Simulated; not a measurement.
Start from `FCOC(F)(F)F` and change one atom or group to get `FC(F)(F)Br`.

PBE0-D4/def2-TZVP geometries, multiplicity 1. Each molecule was computed in one conformer, which needn't be the lowest.

Scalar relativity is left out up to krypton.

```csv
property,`FCOC(F)(F)F`
LUMO energy (B3LYP/def2-TZVPP) / eV,1.18
HOMO energy (B3LYP/def2-TZVPP) / eV,-10.13
HOMO–LUMO gap (PBE/def2-TZVPP) / eV,9.20
HOMO energy (ωB97M-V/def2-TZVPP) / eV,-12.80
HOMO energy (PBE0/def2-TZVPP) / eV,-10.35
LUMO energy (ωB97M-V/def2-TZVPP) / eV,3.10
```

**Question.** What does the change do to each property? (Estimate.)

**Answer.** Computed: 
| property | `FC(F)(F)Br` | shift |
| --- | --- | --- |
| LUMO energy (B3LYP/def2-TZVPP) / eV | -1.22 | -2.40 |
| HOMO energy (B3LYP/def2-TZVPP) / eV | -8.92 | 1.21 |
| HOMO–LUMO gap (PBE/def2-TZVPP) / eV | 5.86 | -3.34 |
| HOMO energy (ωB97M-V/def2-TZVPP) / eV | -11.49 | 1.31 |
| HOMO energy (PBE0/def2-TZVPP) / eV | -9.19 | 1.16 |
| LUMO energy (ωB97M-V/def2-TZVPP) / eV | 1.32 | -1.78 |

With PBE0 the HOMO rises by 1.16 eV and the LUMO falls by 2.46 eV, so the gap narrows by about 3.62 eV. PBE moves the HOMO by 0.75 eV and ωB97M-V by 1.31 eV. The zero-point energy changes by -95.0 kJ/mol with -12 modes.

B3LYP here is the variant with VWN-RPA as its local correlation; programs differ in this.

Spin–orbit coupling is left out; it splits and shifts lone-pair levels of the heavy atoms by tenths of an eV.

Positive LUMOs are unbound, so they and the gaps depend on the basis.

Wall times of runs on species here (5 to 9 atoms): PBE0-D4/def2-TZVPP single point (2 runs), 1.4 to 2.6 s each; B97M-V/def2-TZVPP single point (2 runs), 3.7 to 8.5 s each; wB97M-V/def2-TZVPP single point (2 runs), 5.5 to 9.5 s each; PBE0-D4/def2-TZVP relaxation (2 runs), 11 to 31 s each; PBE0-D4/def2-TZVP vibrational analysis (2 runs), 26 s to 2.3 min each. They ran on 4 threads of Arm Neoverse V1 or Arm Neoverse V2. The hosts were shared with other jobs. The program was a development build.
